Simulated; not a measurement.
The radon ion Rn2+, 84 electrons, occupied as [Hg] 6p4. Method: Dirac Kohn-Sham, PBEsol, spin-unpolarised, spherical densities, finite nucleus; open shells are shared between the two j in proportion to 2j + 1; Fermi nuclear charge, rms radius 5.6915 fm; computed with a radial shooting solver on a logarithmic mesh with Libxc functionals.

Spin-orbit splittings of the eigenvalues, e(l+1/2) - e(l-1/2), with zeta = 2 splitting/(2l+1) and mean radii in bohr:

shell  occ.  splitting (eV)  zeta (eV)  <r> j=l-1/2  <r> j=l+1/2
2p        6            2749       1833      0.05103      0.06046
3p        6           621.7      414.4       0.1533       0.1704
3d       10           130.2      52.09       0.1475       0.1526
4p        6           156.4      104.2       0.3564       0.3917
4d       10           29.14      11.66       0.3925       0.4035
4f       14           7.043      2.012       0.4044       0.4102
5p        6           32.80      21.87       0.8110       0.8952
5d       10               ?          ?        1.055        1.089
6p        4           4.419      2.946        2.073        2.313

Estimate the 5d splitting.

Answer. 4.452 eV (zeta = 1.781 eV).

The run behind this took 0.12 s of wall time on one thread (processor not recorded).
